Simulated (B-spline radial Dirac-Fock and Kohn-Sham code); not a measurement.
EELS cross sections of the Hg O3 (5p3/2) edge

System: the Hg atom, configuration [Xe] 4f14 5d10 6s2. The computed values come from a B-spline atomic structure program: the first Born approximation with generalised oscillator strengths from a Dirac-Hartree-Slater potential (longitudinal and transverse terms; continuum final states only, so no white lines or fine structure). The edge is taken at 64.50 eV (tabulated value).

Generalised oscillator strength df/dE of the whole subshell in 10⁻³ per eV, against momentum transfer:

```
q (1/a₀)  10 eV above  15 eV above  20 eV above  100 eV above
  0.0400         15.1         12.7         10.5          2.01
  0.0527         15.1         12.7         10.6          2.02
  0.0695         15.1         12.7         10.6          2.02
  0.0916         15.2         12.8         10.7          2.03
   0.121         15.3         13.0         10.9          2.04
   0.159         15.5         13.2         11.2          2.06
   0.210         15.8         13.6         11.7          2.10
   0.277         16.4         14.3         12.6          2.17
   0.365         17.3         15.4         14.0          2.29
   0.481         18.7         17.2         16.2          2.52
   0.634         20.6         19.9         19.6          2.97
   0.836         23.0         23.2         24.1          3.86
    1.10         24.4         26.0         28.4          5.71
    1.45         22.6         25.4         29.3          9.45
    1.91         15.7         18.8         23.0          15.7
    2.52         7.08         9.02         11.7          20.5
    3.33         2.52         3.19         4.16          14.2
    4.39        0.923         1.12         1.38          5.33
    5.78        0.116        0.146        0.185          1.20
    7.62      0.00367      0.00388      0.00419        0.0487
    10.0      0.00279      0.00340      0.00418        0.0107
    13.2      0.00109      0.00130      0.00158       0.00413
    17.5     0.000115     0.000165     0.000241      0.000967
    23.0     1.98e-05     2.51e-05     3.37e-05      0.000130
    30.3     7.40e-06     8.74e-06     1.08e-05      3.47e-05
    40.0     1.89e-06     2.31e-06     2.79e-06      7.62e-06
```

As q goes to zero the values tend to the optical oscillator strength. At 100 eV above the edge the largest value on this grid is at q = 2.52 per a₀; a free electron at rest would take up the loss of 164 eV at q = 3.48 per a₀, where the Bethe ridge forms once the loss is well above the edge energy.
